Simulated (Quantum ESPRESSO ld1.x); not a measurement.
All-electron atom: Ra in [Rn] 7s1.5 7p0.5 (fractional occupations, a model configuration).

Method: non-relativistic Kohn-Sham, BLYP, spin-unpolarised, spherical densities, point nucleus; relativity is left out, which matters for an element this heavy; computed with ld1.x of Quantum ESPRESSO 7.5.

Energy parts (eV):
total: -628557.8
kinetic: 628445.5
electron-nucleus: -1492055.7
Hartree: 246103.9
exchange-correlation: -11051.4

Orbitals (lengths in bohr, moments of r in powers of bohr; r(max) is where P^2 peaks):
orbital	occ.	eigenvalue (eV)	r(max)
1s	2	-91569.6	0.011
2s	2	-15712.8	0.062
2p	6	-15176.2	0.048
3s	2	-3883.27	0.167
3p	6	-3623.52	0.157
3d	10	-3138.17	0.123
4s	2	-940.738	0.369
4p	6	-823.136	0.366
4d	10	-604.586	0.354
4f	14	-304.064	0.304
5s	2	-194.550	0.770
5p	6	-151.136	0.801
5d	10	-76.8246	0.875
6s	2	-28.6699	1.70
6p	6	-17.3566	1.89
7s	1.5	-3.0747	4.44
7p	0.5	-1.3445	5.69

The highest occupied level is 7p at -1.345 eV. Virial ratio -V/T = 2.00018.

The calculation behind this took 0.63 s on one thread (processor not recorded).
